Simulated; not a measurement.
The numbers below are computed, except where a source is named.
How relativity changes the ionisation of neutral bohrium ([Rn] 5f14 6d5 7s2) to Bh+ ([Rn] 5f14 6d4 7s2). Spin-unpolarised spherical Kohn-Sham, BLYP, point nucleus unless stated (finite: rms radius 5.9733 fm), a radial shooting solver on a logarithmic mesh with Libxc functionals. A level marked "c x" has the speed of light scaled by that factor and shares open shells by 2j + 1; other Dirac levels either fill j = l - 1/2 first or share by 2j + 1.

level                               E(Bh) (hartree)  E(Bh+) (hartree)  IE (eV)   HOMO  <r> HOMO (bohr)
non-rel.                                -36740.3166       -36739.8929   11.530     7s            3.742
scalar-rel.                             -41570.7733       -41570.4642    8.412     6d            2.223
scalar-rel., finite nucleus             -41481.3393       -41481.0289    8.448     6d            2.220
Dirac, 2j+1 shares                      -41887.0099       -41886.6986    8.470  6d5/2            2.324
Dirac, low j first                      -41887.1278       -41886.8593    7.307  6d5/2            2.375
Dirac, 2j+1 shares, finite nucleus      -41794.2915       -41793.9789    8.507  6d5/2            2.320
Dirac, c x 1.5                          -38535.4047       -38535.0287   10.229  7s1/2            3.412
Dirac, c x 2                            -37686.9545       -37686.5573   10.809  7s1/2            3.564
Dirac, c x 5                            -36882.6197       -36882.2001   11.417  7s1/2            3.715

NIST Atomic Spectra Database: 7.7 eV (semi-empirical). The relativistic part of the total energy of Bh is -5054 hartree (Dirac, 2j+1 shares, finite nucleus), 14 % of the non-relativistic value. Spin polarisation and multiplet splitting of open shells are left out at every level.

Beside tabulated values, note that relativity, absent from the non-relativistic runs, is large for the heavy elements, and spin-unpolarised runs miss the spin-polarisation part of the exchange energy of open shells, and scalar-relativistic runs lack spin-orbit coupling.

Cost: 18 timed runs behind this needed 0.11 to 0.22 s of wall time each (median 0.18 s), on one thread (processor not recorded).
